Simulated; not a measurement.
`[AlH2][SiH2][O][AlH][SiH3]` + H₂ → `[AlH2][O][SiH2][AlH2]` + SiH₄  (hydrogenolysis of the Al–Si bond)

Program: an electronic-structure code. Geometries: PBE0-D4/def2-TZVP. ΔE: electronic, gas phase. CCSD(T)/CBS adds triple-zeta CCSD(T) − MP2 to the extrapolated MP2 energy (def2 sets, frozen cores). This one scheme is used for every species. Functionals use def2-TZVPP. One conformer a species, not always the lowest. Close contacts that the SMILES don't draw, and that count in the energies: H···Al 1.82 Å in `[AlH2][SiH2][O][AlH][SiH3]`.

| species | r2SCAN0-D4 energy (Eh) |
| --- | --- |
| `[AlH2][SiH2][O][AlH][SiH3]` | -1143.85472 |
| H₂ | -1.17055 |
| `[AlH2][O][SiH2][AlH2]` | -853.15256 |
| SiH₄ | -291.85203 |

(1) Work out ΔE.

(2) What do rigid-rotor, harmonic-oscillator terms from PBE0-D4/def2-TZVP frequencies (298.15 K, 1 bar) make of the CCSD(T)/CBS value? (Estimate.)

Largest T1 diagnostic among the species: 0.015.

## Answers

(1) ΔE = (-853.15256) + (-291.85203) − (-1143.85472) − (-1.17055) = 0.02068 Eh = +0.56 eV. CCSD(T)/CBS gives +0.41 eV.

(2) Computed: ΔZPE = -0.01 eV, ΔH = +0.42 eV, ΔS = 93 J/(mol·K), ΔG = +0.13 eV. Modes under 50 cm⁻¹ make the entropy rough.

From PBE to PBE0 (25 % exact exchange), in def2-TZVPP and without D4, ΔE moves by −0.10 eV. In def2-TZVPP, CCSD(T) changes the Hartree–Fock value by +0.96 eV (the triples alone add +0.16 eV) and MP2 changes it by +0.96 eV. Leaving LDA and LC-ωPBE aside and taking each functional with its dispersion term where it has one, the values, not all of them listed here, spread over 0.65 eV, from B2PLYP to PBE-D4. LDA lies +0.35 eV from PBE without D4.

Wall times of runs on species here (2 to 13 atoms): PBE-D4/def2-TZVPP single point (4 runs), 0.1 to 4.7 s each; r2SCAN0-D4/def2-TZVPP single point (4 runs), 0.15 to 10 s each; PBE0-D4/def2-TZVP relaxation (4 runs), 0.15 to 71 s each; CCSD(T)/def2-TZVPP single point (4 runs), 0.1 s to 15 min each. They ran on 2 to 4 threads of Arm Neoverse V2 (where recorded). Some hosts were shared, so the times are rough. The program was a development build.
